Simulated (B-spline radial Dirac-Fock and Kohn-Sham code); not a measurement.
The L3 (2p3/2) hole of astatine ions: width and yield against charge

Calculated with a B-spline atomic structure program, using independent-particle rates on relativistic LDA orbitals of the hole state (multipoles up to L = 3, Coulomb Auger matrix elements, transition energies from Dirac-Fock). Tabulated ground configurations, configuration averages; single configurations, so decays that open only by mixing (as 1s 2s² with 1s 2p² in Be-like ions) are missing and such tiny yields are far too low.

```
 ion           configuration  radiative (eV)  non-radiative (eV)  yield
  At  [Xe] 4f14 5d10 6s2 6p5            2.45                4.18  0.370
 At⁺  [Xe] 4f14 5d10 6s2 6p4            2.45                4.18  0.370
At²⁺  [Xe] 4f14 5d10 6s2 6p3            2.45                4.18  0.370
At³⁺  [Xe] 4f14 5d10 6s2 6p2            2.45                4.18  0.370
At⁴⁺  [Xe] 4f14 5d10 6s2 6p1            2.45                4.18  0.370
At⁵⁺      [Xe] 4f14 5d10 6s2            2.46                4.18  0.370
At⁶⁺      [Xe] 4f14 5d10 6s1            2.46                4.18  0.370
At⁷⁺          [Xe] 4f14 5d10            2.46                4.19  0.370
```
